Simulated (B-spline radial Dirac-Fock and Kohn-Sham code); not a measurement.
**Electron momentum distribution of Pu⁷⁸⁺: Compton profiles**

System: Pu⁷⁸⁺, configuration [Ne] 3s2 3p4.

The run's input, task.json:

```json
{"items": [{
  "Z": 94,
  "q": 78,
  "cfg": [[1, 0, 2], [2, 0, 2], [2, 1, 6], [3, 0, 2], [3, 1, 4]],
  "A": 244,
  "rrms": 5.8948,
  "do": ["scatter"],
  "s": [0.0, 0.05, 0.1, 0.15, 0.2, 0.25, 0.3, 0.35, 0.4, 0.45, 0.5, 0.6, 0.7, 0.8, 0.9, 1.0, 1.1, 1.2, 1.4, 1.6, 1.8, 2.0, 2.5, 3.0, 3.5, 4.0, 5.0, 6.0],
  "pz": [0, 0.1, 0.2, 0.3, 0.4, 0.5, 0.6, 0.8, 1.0, 1.2, 1.4, 1.6, 1.8, 2.0, 2.5, 3.0, 4.0, 5.0, 7.0, 10.0, 15.0, 20.0, 30.0, 40.0, 60.0, 100.0],
  "hv_scatter": [1000, 5000, 30000, 50000, 100000, 200000, 500000, 1000000]
}]}
```

Launch: `python xray_run.py task.json out`

Method: the impulse approximation on configuration-average Dirac-Fock orbitals. Computed with an atomic code on a B-spline grid. pz is in atomic units of momentum; subshell profiles are per electron, for a selection of subshells; open shells are spread over both j values by their weights.

```tsv
pz	J total	J 2s1/2	J 3p1/2	J 3p3/2
0	0.3792	0.0254	0.0301	0.0331
0.8	0.3782	0.0254	0.0301	0.0331
1	0.3777	0.0254	0.0301	0.0331
1.2	0.3770	0.0253	0.0301	0.0331
1.4	0.3762	0.0253	0.0301	0.0331
1.6	0.3754	0.0253	0.0301	0.0331
1.8	0.3743	0.0252	0.0301	0.0331
2	0.3732	0.0252	0.0301	0.0331
2.5	0.3699	0.0250	0.0301	0.0330
3	0.3659	0.0248	0.0301	0.0330
4	0.3558	0.0243	0.0299	0.0327
5	0.3434	0.0238	0.0295	0.0321
7	0.3127	0.0223	0.0281	0.0300
10	0.2592	0.0194	0.0238	0.0240
15	0.1788	0.0141	0.0136	0.0116
20	0.1281	0.00909	0.00570	0.00418
30	0.07682	0.00296	0.00140	0.00180
40	0.04668	0.000984	0.00129	0.00152
60	0.01838	0.000620	0.000641	0.000471
100	0.004777	0.000357	9.36e-05	3.63e-05
```

J(0) = 0.3792. The 3s1/2 subshell gives the largest part, 27 %.

Mean momentum ⟨p⟩ by subshell (a.u.): 1s1/2 116, 2s1/2 41.8, 2p1/2 53.8, 2p3/2 42.9, 3s1/2 22.4, 3p1/2 26.4, 3p3/2 23.2.
